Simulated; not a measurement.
Reactions of C2H10SiSn (`CC[SiH2][SnH3]`).

Isolated molecules relaxed with PBE0-D4/def2-TZVP; ΔE leaves out vibrations. CCSD(T)/CBS is the MP2 limit (def2-TZVPP, def2-QZVPP) plus CCSD(T) − MP2 in def2-TZVPP, frozen cores. This one scheme is used for every species. def2 core potentials past Kr. For Sb, Sn, Te outer-core shells are correlated without core-valence functions, which leaves a few kJ/mol of doubt a bond. Each species was taken in one conformer, which may not be the lowest. Close contacts that the SMILES don't draw, and that count in the energies: Te···Al 2.86 Å in `[CH3][AlH][CH2][TeH]`.

| reaction | CCSD(T)/CBS(def2) (kJ/mol) |
| --- | --- |
| `CC[SiH2][SnH3]` + `[CH3][AlH][CH2][TeH]` → `[CH3][AlH][SiH2][SnH3]` + `CCC[TeH]` | 46 |
| `CC[SiH2][SnH3]` + `[CH3][AlH][Cl]` → `Cl[SiH2][SnH3]` + `C[CH2][AlH][CH3]` | 94 |
| `CC[SiH2][SnH3]` + H₂O → `CC[SiH2]O` + `[SnH4]` | -55 |
| `CC[SiH2][SnH3]` + `FCCl` → `ClC[SiH2][SnH3]` + `CCF` | -7 |
| `CC[SiH2][SnH3]` + `N#CCF` → `CC[SiH2]C#N` + `F[CH2][SnH3]` | ? |
| `CC[SiH2][SnH3]` + `O[SiH2][Al]([OH])[OH]` → `O[SiH2][SiH2][SnH3]` + `C[CH2][Al]([OH])[OH]` | -5 |
| `CC[SiH2][SnH3]` + ethylmethylamine → `CC[NH][SnH3]` + `CC[SiH2]C` | -31 |
| `CC[SiH2][SnH3]` + `C#CN` → `C#C[NH][SnH3]` + `CC[SiH3]` | 22 |
| `CC[SiH2][SnH3]` + `[SiH3]C[O][SbH2]` → `CC[SiH2][SbH2]` + `[SiH3]C[O][SnH3]` | ? |
| `CC[SiH2][SnH3]` + `CCN` → `CC[NH][SnH3]` + `CC[SiH3]` | ? |

Q: Fill in the missing values. (Estimate.)

A: the program gave: `CC[SiH2][SnH3]` + `N#CCF` → `CC[SiH2]C#N` + `F[CH2][SnH3]`: -10.7 kJ/mol; `CC[SiH2][SnH3]` + `[SiH3]C[O][SbH2]` → `CC[SiH2][SbH2]` + `[SiH3]C[O][SnH3]`: -33.5 kJ/mol; `CC[SiH2][SnH3]` + `CCN` → `CC[NH][SnH3]` + `CC[SiH3]`: +37.8 kJ/mol.

Largest T1 diagnostic: 0.014, for `[SiH3]C[O][SbH2]`.

Wall times of runs on species here (3 to 14 atoms): PBE0-D4/def2-TZVPP single point (29 runs), 0.2 to 4.6 s each on 2 to 4 threads, plus one NVIDIA H100 GPU for one of the runs; PBE0-D4/def2-TZVP vibrational analysis (22 runs), 0.8 s to 4.1 min each on 2 to 4 threads. They ran on various AMD EPYC, Arm Neoverse and Intel Xeon processors (where recorded). Some hosts and some GPUs were shared, so the times are rough. The program was a development build.
